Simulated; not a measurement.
Frontier orbitals of CH8BInSi (`[BH2][In]([CH3])[SiH3]`).

Charge 0, multiplicity 1. Correlated methods include outer-core shells of In, which these sets cover unevenly. In: def2 effective core potential. Geometry: relaxed with PBE0-D4/def2-TZVP. Basis def2-TZVPP.

Orbital energies of one run (eV). Highest occupied ones, from the top: -6.34, -6.82, -9.09, -9.10, -9.48, -10.15, -10.62, -10.67, -13.61, -14.26, -18.27, -20.32, -20.44, -20.45. Empty: -2.61, -1.99, -0.08, 0.40, 0.80, 1.00.

Task: Which functional gave them?
A. r2SCAN
B. HSE06 (plane-wave form)
C. LDA (SPW92)
D. CAM-B3LYP

Result: B. HOMO energies: HSE06 -6.34, LDA (SPW92) -5.88, r2SCAN -5.94, CAM-B3LYP -7.91 eV.

Wall time of a run on this molecule: PBE0-D4/def2-TZVP vibrational analysis, 2.2 min. It ran on 4 threads of Intel Xeon Platinum 8488C. Shared host; development build.
